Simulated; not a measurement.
All-electron atom: At XXXV in [Kr] 4d10 4f5. All-electron calculation, scalar-relativistic Kohn-Sham, BLYP, spin-unpolarised, spherical densities, finite nucleus; Fermi nuclear charge, rms radius 5.5391 fm. Program: a radial shooting solver on a logarithmic mesh with Libxc functionals.

Unscreened Slater integrals over Kohn-Sham orbitals (eV).

\begin{tabular}{lr}
integral & value \\ \hline
F0(4f,4f) & 69.518 \\
F2(4f,4f) & 36.845 \\
F4(4f,4f) & 24.049 \\
F6(4f,4f) & 17.597 \\
F0(4f,4d) & 66.866 \\
F2(4f,4d) & 33.465 \\
F4(4f,4d) & 21.771 \\
G1(4f,4d) & 35.220 \\
G3(4f,4d) & 24.026 \\
G5(4f,4d) & 17.572 \\
F0(4f,4p) & 67.352 \\
F2(4f,4p) & 34.183 \\
G2(4f,4p) & 27.784 \\
G4(4f,4p) & 20.215 \\
F0(4f,4s) & 69.268 \\
G3(4f,4s) & 24.895 \\
F0(4d,4d) & 65.526 \\
F2(4d,4d) & 33.477 \\
F4(4d,4d) & 22.730 \\
F0(4d,4p) & 65.900 \\
F2(4d,4p) & 33.879 \\
G1(4d,4p) & 42.409 \\
G3(4d,4p) & 27.042 \\
F0(4d,4s) & 67.528 \\
G2(4d,4s) & 33.787 \\
F0(4p,4p) & 66.434 \\
F2(4p,4p) & 34.699 \\
F0(4p,4s) & 68.066 \\
G1(4p,4s) & 45.897 \\
F0(4s,4s) & 69.889 \\
\end{tabular}

Derived for the open shells (J is the average intra-shell exchange parameter used in DFT+U). 4f: F4/F2 = 0.653, F6/F2 = 0.478, J = (286 F2 + 195 F4 + 250 F6)/6435 = 3.050 eV.

The run behind this took 0.09 s of wall time on one thread (processor not recorded).
